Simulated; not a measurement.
The numbers below are computed, except where a source is named.
Species: the platinum ion Pt3+. Configuration: [Xe] 4f14 5d(up 5, down 2). Level of theory: scalar-relativistic Kohn-Sham, PBE, spin-polarised, spherical densities, point nucleus (a radial shooting solver on a logarithmic mesh with Libxc functionals).

Normalised radial functions P(r) = r R(r), r in bohr:

r,4f down
0.002674,0.0000
0.003088,0.0000
0.003538,0.0000
0.004086,0.0000
0.004719,0.0000
0.00545,0.0000
0.006244,0.0000
0.007211,0.0000
0.008328,0.0001
0.009618,0.0001
0.01111,0.0002
0.01273,0.0003
0.0147,0.0005
0.01697,0.0008
0.0196,0.0014
0.02246,0.0023
0.02594,0.0038
0.02995,0.0062
0.03459,0.0101
0.03995,0.0162
0.04577,0.0251
0.05286,0.0392
0.06104,0.0605
0.0705,0.0916
0.08077,0.1332
0.09328,0.1939
0.1077,0.2755
0.1244,0.3813
0.1437,0.5125
0.1646,0.6580
0.1901,0.8290
0.2196,1.0061
0.2536,1.1731
0.2905,1.3046
0.3355,1.3976
0.3875,1.4285
0.4475,1.3912
0.5168,1.2900
0.5921,1.1473
0.6838,0.9639
0.7897,0.7675
0.912,0.5773
1.045,0.4170
1.207,0.2770
1.394,0.1711
1.609,0.0976
1.859,0.0510
2.129,0.0252
2.459,0.0107
2.84,0.0040
3.28,0.0013
3.758,0.0004
4.34,0.0001
5.012,0.0000

4f down: eigenvalue -105.33 eV, 0 radial nodes, <r> = 0.515 bohr, 90 % of the charge inside 0.830 bohr.

The run behind this needed 0.39 s of wall time on one thread (processor not recorded).
